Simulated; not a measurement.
Reactions of CH₄ClFSSn (`C[S][SnH]([F])[Cl]`).

Calculated with an electronic-structure code (gas phase, PBE0-D4/def2-TZVP geometries, no zero-point term in ΔE). CCSD(T)/CBS adds triple-zeta CCSD(T) − MP2 to the extrapolated MP2 energy (def2 sets, frozen cores). This one scheme is used for every species, atoms too. Open shells (•) are unrestricted, without spin–orbit coupling. Spin–orbit coupling would lower the free atoms: a little for C, Cl, F, S; strongly for Sn. Elements past krypton have def2 core potentials. For Sn outer-core shells are correlated without core-valence functions, so the limit isn't a true one: a few kJ/mol of doubt a bond, and 10 to 20 or more in all where bonds break to atoms. One conformer a species, not always the lowest.

Q: Order these by ΔE at CCSD(T)/CBS, lowest first. (Estimate.)
A. `C[S][SnH]([F])[Cl]` → C• + Cl• + F• + 4 H• + S• + Sn•
B. `C[S][SnH]([F])[Cl]` → `C[S][Sn][Cl]` + H–F
C. `C[S][SnH]([F])[Cl]` + `OC(F)(F)F` → `[F][SnH]([Cl])[O]C(F)(F)F` + CH₃SH
D. `C[S][SnH]([F])[Cl]` + H₂S → `[F][SnH]([SH])[Cl]` + CH₃SH
E. `C[S][SnH]([F])[Cl]` + `O[SiH2]S[SiH2]F` → `CO[SiH2]S[SiH2]F` + `[F][SnH]([SH])[Cl]`
F. `C[S][SnH]([F])[Cl]` + HCl → `[F][SnH]([Cl])[Cl]` + CH₃SH

A: F (-3.7 kcal/mol), D (+1.3 kcal/mol), B (+5.3 kcal/mol), C (+9.3 kcal/mol), E (+12.3 kcal/mol), A (+698.2 kcal/mol).

Largest T1 diagnostic: 0.015, for `C[S][Sn][Cl]`.

Wall times of runs on species here (2 to 13 atoms): PBE0-D4/def2-TZVP relaxation (12 runs), 0.6 s to 2.1 min each on 2 to 4 threads, plus one NVIDIA H100 GPU for 2 of the runs; PBE0-D4/def2-TZVP vibrational analysis (9 runs), 1.2 s to 2.5 min each on 2 to 4 threads. They ran on various AMD EPYC, Arm Neoverse and Intel Xeon processors (where recorded). Some hosts and some GPUs were shared, and the program was a development build.
